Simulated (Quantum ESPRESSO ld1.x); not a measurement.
Q: The aim is neutral einsteinium in [Rn] 5f11 7s2. This ld1.x (Quantum ESPRESSO 7.5) run was made with `OMP_NUM_THREADS=1 ld1.x < ld1.in > ld1.out`. Can the result be used? Name any fault.

```
 &input
    zed=99.0,
    iswitch=1,
    rel=1,
    lsd=1,
    dft='PW',
    config='[Rn] 5f11 7s2',
    dx=0.06,
    prefix='ld1',
    max_out_wfc=37,
    file_charge='ld1.rho',
 /
```

Output (excerpt):

```
     Program LD1 v.7.5 starts

     --------------------------- All-electron run ----------------------------

     scalar relativistic calculation

     atomic number is 99.00
     dft =PW   lsd =1 sic =0 latt =0  beta=0.20 tr2=1.0E-14
     Exchange-correlation= PW
                           (   1   4   0   0   0   0   0)
     mesh = 287 r(mesh) =  96.05108 a.u. xmin = -8.00 dx = 0.06000
     1 Ry =  13.60569312 eV, c = 137.03599908

     n l     nl                  e(Ry)          e(Ha)          e(eV)
     1 0     1S 1( 1.00)    -10236.4864     -5118.2432   -139274.4922
     2 0     2S 1( 1.00)     -1969.8424      -984.9212    -26801.0707
     2 1     2P 1( 3.00)     -1587.3069      -793.6535    -21596.4107
     3 0     3S 1( 1.00)      -508.6597      -254.3298     -6920.6672
     3 1     3P 1( 3.00)      -404.4034      -202.2017     -5502.1888
     4 0     4S 1( 1.00)      -134.8614       -67.4307     -1834.8822
     4 1     4P 1( 3.00)      -100.9540       -50.4770     -1373.5493
     3 2     3D 1( 5.00)      -324.7489      -162.3745     -4418.4342
     5 0     5S 1( 1.00)       -30.9046       -15.4523      -420.4789
     5 1     5P 1( 3.00)       -20.0483       -10.0242      -272.7712
     4 2     4D 1( 5.00)       -70.6412       -35.3206      -961.1231
     6 0     6S 1( 1.00)        -4.3467        -2.1733       -59.1396
     5 2     5D 1( 5.00)        -9.7199        -4.8599      -132.2454
     4 3     4F 1( 7.00)       -39.7691       -19.8845      -541.0861
     6 1     6P 1( 3.00)        -1.8543        -0.9271       -25.2285
     5 3     5F 1( 7.00)        -0.3967        -0.1983        -5.3968
     7 0     7S 1( 1.00)        -0.3146        -0.1573        -4.2806
     1 0     1S 2( 1.00)    -10236.4864     -5118.2432   -139274.4925
     2 0     2S 2( 1.00)     -1969.8405      -984.9203    -26801.0456
     2 1     2P 2( 3.00)     -1587.3051      -793.6526    -21596.3861
     3 0     3S 2( 1.00)      -508.6309      -254.3154     -6920.2758
     3 1     3P 2( 3.00)      -404.3732      -202.1866     -5501.7775
     4 0     4S 2( 1.00)      -134.8400       -67.4200     -1834.5920
     4 1     4P 2( 3.00)      -100.9342       -50.4671     -1373.2800
     3 2     3D 2( 5.00)      -324.7242      -162.3621     -4418.0980
     5 0     5S 2( 1.00)       -30.8154       -15.4077      -419.2646
     5 1     5P 2( 3.00)       -19.9384        -9.9692      -271.2760
     4 2     4D 2( 5.00)       -70.6194       -35.3097      -960.8261
     6 0     6S 2( 1.00)        -4.2388        -2.1194       -57.6722
     5 2     5D 2( 5.00)        -9.5953        -4.7977      -130.5512
     4 3     4F 2( 7.00)       -39.7388       -19.8694      -540.6745
     6 1     6P 2( 3.00)        -1.7786        -0.8893       -24.1997
     5 3     5F 2( 4.00)        -0.2814        -0.1407        -3.8284
     7 0     7S 2( 1.00)        -0.3049        -0.1525        -4.1484

     final scf error:  7.1E-16 reached in  32 iterations

     Etot =  -67629.534371 Ry,  -33814.767185 Ha, -920146.690700 eV
     Total magnetization:    3.00 Bohr mag.

     Ekin =   82591.404543 Ry,   41295.702272 Ha, 1123713.304811 eV
     Encl = -174078.014504 Ry,  -87039.007252 Ha,-2368452.044797 eV
     Eh   =   24905.870005 Ry,   12452.935002 Ha,  338861.624248 eV
     Exc  =   -1048.794415 Ry,    -524.397208 Ha,  -14269.574963 eV
```

A: No (inaccurate). The line at issue: dx=0.06. The radial step is too large to integrate the orbitals; the run ends without a warning, but the energy is off by -0.08845 hartree against the default mesh. The sound input gives -33814.679 hartree.

Run times: of two timed runs behind this, the shorter took 0.62 s of wall time and the longer 1.2 s, on one thread of Intel Xeon at 2.6 GHz. The hosts were shared with other jobs, which can slow a run.
